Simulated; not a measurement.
All-electron atom: Nb III in [Kr] 4d3. Calculated with a radial shooting solver on a logarithmic mesh with Libxc functionals: Dirac Kohn-Sham, PBE, spin-unpolarised, spherical densities, finite nucleus; open shells fill j = l - 1/2 first; Fermi nuclear charge, rms radius 4.324 fm.

Unscreened Slater integrals over Kohn-Sham orbitals (eV). Large and small components are both included. Empty in this configuration: 4d5/2.

integral,value
"F0(4d3/2,4d3/2)",13.373
"F2(4d3/2,4d3/2)",6.6597
"F0(4d3/2,4p3/2)",15.440
"F2(4d3/2,4p3/2)",7.3955
"G1(4d3/2,4p3/2)",9.1060
"G3(4d3/2,4p3/2)",5.5247
"F0(4d3/2,4p1/2)",15.554
"G1(4d3/2,4p1/2)",8.9883
"F0(4d3/2,4s1/2)",15.998
"G2(4d3/2,4s1/2)",6.3496
"F0(4d3/2,4d5/2)",13.317
"F2(4d3/2,4d5/2)",6.6316
"G2(4d3/2,4d5/2)",6.6299
"G4(4d3/2,4d5/2)",4.3032
"F0(4p3/2,4p3/2)",18.837
"F2(4p3/2,4p3/2)",9.9038
"F0(4p3/2,4p1/2)",19.053
"G2(4p3/2,4p1/2)",10.000
"F0(4p3/2,4s1/2)",19.894
"G1(4p3/2,4s1/2)",13.414
"F0(4p3/2,4d5/2)",15.353
"F2(4p3/2,4d5/2)",7.3272
"G1(4p3/2,4d5/2)",8.9937
"G3(4p3/2,4d5/2)",5.4557
"F0(4p1/2,4p1/2)",19.278
"F0(4p1/2,4s1/2)",20.156
"G1(4p1/2,4s1/2)",13.709
"F0(4p1/2,4d5/2)",15.464
"G3(4p1/2,4d5/2)",5.3780
"F0(4s1/2,4s1/2)",21.180
"F0(4s1/2,4d5/2)",15.900
"G2(4s1/2,4d5/2)",6.2459
"F0(4d5/2,4d5/2)",13.262
"F2(4d5/2,4d5/2)",6.6045
"F4(4d5/2,4d5/2)",4.2864

Timing: the run behind this took 0.11 s on one thread (processor not recorded).
